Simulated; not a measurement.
Reactions of ClH3S2Si (`S[SiH](S)Cl`).

Program: an electronic-structure code. Geometries: PBE0-D4/def2-TZVP. ΔE: electronic, gas phase. CCSD(T)/CBS is the MP2 limit (def2-TZVPP, def2-QZVPP) plus CCSD(T) − MP2 in def2-TZVPP, frozen cores. This one scheme is used for every species. DFT in def2-TZVPP. Elements past krypton have def2 core potentials. For Ga, In, Sn outer-core shells are correlated without core-valence functions, which leaves a few kJ/mol of doubt a bond. Scalar relativity is left out up to krypton. Each species was taken in one conformer, which may not be the lowest.

| reaction | ωB97X-V (kJ/mol) | CCSD(T)/CBS(def2) (kJ/mol) |
| --- | --- | --- |
| `S[SiH](S)Cl` + H₂ → `S[SiH2]S` + HCl | 78 | 80 |
| `S[SiH](S)Cl` + `CC[O][Sn]([F])([O]CC)[O]CC` → `F[SiH](S)S` + `CC[O][Sn]([Cl])([O]CC)[O]CC` | -77 | -80 |
| `S[SiH](S)Cl` + H–F → `F[SiH](S)S` + HCl | -46 | -40 |
| `S[SiH](S)Cl` + `OCB(F)S` → `OC[SiH](S)Cl` + `FB(S)S` | 2 | 4 |
| `S[SiH](S)Cl` + H₂ → `S[SiH2]Cl` + H₂S | 37 | 41 |
| `S[SiH](S)Cl` + `OB(Cl)CF` → `FC[SiH](S)Cl` + `OB(S)Cl` | 0 | 2 |
| `S[SiH](S)Cl` + `[CH3][In]([F])[Cl]` → `C[SiH](S)S` + `[F][In]([Cl])[Cl]` | -15 | -10 |
| `S[SiH](S)Cl` + `[CH3][GaH][CH3]` → `C[SiH](S)Cl` + `[CH3][GaH][SH]` | -69 | -67 |
| `S[SiH](S)Cl` + `N[SiH](N)S` → `S[SiH](S)S` + `N[SiH](N)Cl` | -13 | -13 |
| `S[SiH](S)Cl` + `Cl[SiH]1CBC1` → `S[Si](S)(Cl)Cl` + `B1C[SiH2]C1` | 6 | 4 |

Largest T1 diagnostic: 0.014, for `[F][In]([Cl])[Cl]`.

Wall-clock times of runs on species here (2 to 26 atoms): PBE0-D4/def2-TZVPP single point (28 runs), 0.05 to 7 s each on 2 to 11 threads, plus one NVIDIA H100 GPU for 2 of the runs; PBE0-D4/def2-TZVP vibrational analysis (21 runs), 0.15 s to 4 min each on 2 to 4 threads. They ran on various AMD EPYC and Arm Neoverse processors (where recorded). Some hosts were shared, and the program was a development build.
